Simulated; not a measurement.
U IV, 89 electrons, occupied as [Rn] 5f3. Calculated with a radial shooting solver on a logarithmic mesh with Libxc functionals: Dirac Kohn-Sham, PBE, spin-unpolarised, spherical densities, finite nucleus; open shells fill j = l - 1/2 first; Fermi nuclear charge, rms radius 5.8571 fm.

Unscreened Slater integrals over Kohn-Sham orbitals (eV). Large and small components are both included. Empty in this configuration: 5f7/2.

\begin{tabular}{lr}
integral & value \\ \hline
F0(5f5/2,5f5/2) & 17.682 \\
F2(5f5/2,5f5/2) & 8.7030 \\
F4(5f5/2,5f5/2) & 5.6306 \\
F0(5f5/2,6p3/2) & 14.676 \\
F2(5f5/2,6p3/2) & 6.6986 \\
G2(5f5/2,6p3/2) & 4.6718 \\
G4(5f5/2,6p3/2) & 3.4191 \\
F0(5f5/2,6p1/2) & 15.941 \\
G2(5f5/2,6p1/2) & 5.9608 \\
F0(5f5/2,6s1/2) & 16.981 \\
G3(5f5/2,6s1/2) & 5.6766 \\
F0(5f5/2,5f7/2) & 17.469 \\
F2(5f5/2,5f7/2) & 8.5891 \\
F4(5f5/2,5f7/2) & 5.5532 \\
G2(5f5/2,5f7/2) & 8.5806 \\
G4(5f5/2,5f7/2) & 5.5488 \\
G6(5f5/2,5f7/2) & 4.0513 \\
F0(6p3/2,6p3/2) & 13.250 \\
F2(6p3/2,6p3/2) & 7.2832 \\
F0(6p3/2,6p1/2) & 14.006 \\
G2(6p3/2,6p1/2) & 7.2778 \\
F0(6p3/2,6s1/2) & 14.566 \\
G1(6p3/2,6s1/2) & 8.6949 \\
F0(6p3/2,5f7/2) & 14.567 \\
F2(6p3/2,5f7/2) & 6.7276 \\
G2(6p3/2,5f7/2) & 4.8013 \\
G4(6p3/2,5f7/2) & 3.4968 \\
F0(6p1/2,6p1/2) & 14.979 \\
F0(6p1/2,6s1/2) & 15.722 \\
G1(6p1/2,6s1/2) & 10.811 \\
F0(6p1/2,5f7/2) & 15.799 \\
G4(6p1/2,5f7/2) & 4.3241 \\
F0(6s1/2,6s1/2) & 16.627 \\
F0(6s1/2,5f7/2) & 16.807 \\
G3(6s1/2,5f7/2) & 5.7091 \\
F0(5f7/2,5f7/2) & 17.263 \\
F2(5f7/2,5f7/2) & 8.4843 \\
F4(5f7/2,5f7/2) & 5.4832 \\
F6(5f7/2,5f7/2) & 4.0022 \\
\end{tabular}

Time and hardware: the calculation behind this took 0.18 s on one thread (processor not recorded).
